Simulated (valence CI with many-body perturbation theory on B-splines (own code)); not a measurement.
# Th VII: key properties

Calculated by valence CI with perturbative core correlation (CI+MBPT): six valence electrons over a frozen Dirac-Fock core [Xe] 4f14 5d10, a basis of 9 s, 9 p, 8 d, 6 f, 3 g, 1 h functions for each j, with the one-electron correlation potential Σ1, the two-electron term Σ2, the three-electron term Σ3, Breit, model QED; selected CI, second order for the rest, scaled by the run's own slope (own B-spline code, finite nucleus).

Against measured spectra of neutral and singly charged lanthanides and actinides this method errs by a few hundred cm⁻¹ within a configuration and by up to about 5,000 between configurations. No measured spectrum was set against this ion. As an estimate, levels hold to about 250 cm⁻¹ or 0.2 % of their energy and the worst to 1 %, as in measured heavy ions of charge 2 to 7; those with d or f electrons hold less well. Among the levels kept, up to 690 cm⁻¹ of a level comes from second order outside the variational space, and about a tenth of that is noise between levels of different J, which matters for small intervals.

Levels are named by their leading jj configuration (3d3/2^4 stands for four electrons in 3d with j = 3/2), which in mixed levels can hold well under half, so a name can repeat and another be missing.

Rates and lifetimes use the calculated energies. Strong lines usually hold to 10 to 20 %, long lifetimes can be off by a factor of two.

Problem. What is the ground level?

Solution. (6s^2 6p1/2^2 6p3/2^2) J=2, composition 70 % 6s²6p⁴ ³P + 26 % 6s²6p⁴ ¹D, g = 1.363.

Problem. What are the static dipole polarisabilities of the lowest levels?

Solution. (6s^2 6p1/2^2 6p3/2^2) J=2 4.93 (tensor 0.027); (6s^2 6p1/2^2 6p3/2^2) J=0 4.97; (6s^2 6p1/2 6p3/2^3) J=1 5.34; (6s^2 6p1/2 6p3/2^3) J=2 5.32 bohr³, of which the core gives 0.813.

Problem. How well does LS coupling describe the low levels?

Solution. Among the lowest 20 levels the leading LS term, summed over configurations, holds 49 % on average. For single configurations the figures are 47 % in LS and 85 % in jj coupling. Terms mix most in the J = 2 level at 23.434 eV, where the leading one holds 29 %.

Problem. Where does the other parity begin?

Solution. At (6s^2 6p1/2^2 6p3/2 6d3/2) J=2, 23.434 eV.

Problem. What is the ionisation energy?

Solution. 83.432 eV; NIST lists 82 ± 2 eV (theoretical).

Problem. Among levels below 25.834 eV, which E1 lines absorb most strongly from the ground level?

Solution. to (6s^2 6p1/2^2 6p3/2 6d5/2) J=2 at 50.53 nm, f = 0.0528; to (6s^2 6p1/2^2 6p3/2 6d3/2) J=1 at 52.11 nm, f = 0.0182; to (6s^2 6p1/2^2 6p3/2 6d3/2) J=3 at 51.78 nm, f = 0.0157.

Problem. Name the longest-lived excited levels whose lifetime is computed, and their main decay.

Solution. (6s^2 6p1/2^2 6p3/2^2) J=0 at 1.911 eV lives 1.50 s, mostly by E2 to (6s^2 6p1/2^2 6p3/2^2) J=2; (5f5/2 6s^2 6p1/2^2 6p3/2) J=4 at 15.685 eV lives 3.12 ms, mostly by E2 to (6s^2 6p1/2^2 6p3/2^2) J=2; (5f7/2 6s^2 6p1/2 6p3/2^2) J=5 at 24.988 eV lives 836 μs, mostly by M1 to (5f7/2 6s^2 6p1/2^2 6p3/2) J=4. The lifetime of (5f5/2 6s^2 6p1/2^2 6p3/2) J=3 is too uncertain to give, and may be longer. The lifetime of (5f7/2 6s^2 6p1/2^2 6p3/2) J=5 is too uncertain to give, and may be longer.

The run behind this needed 35 min on one thread of Intel Xeon at 2.3 GHz. The host was shared, so the time is rough.
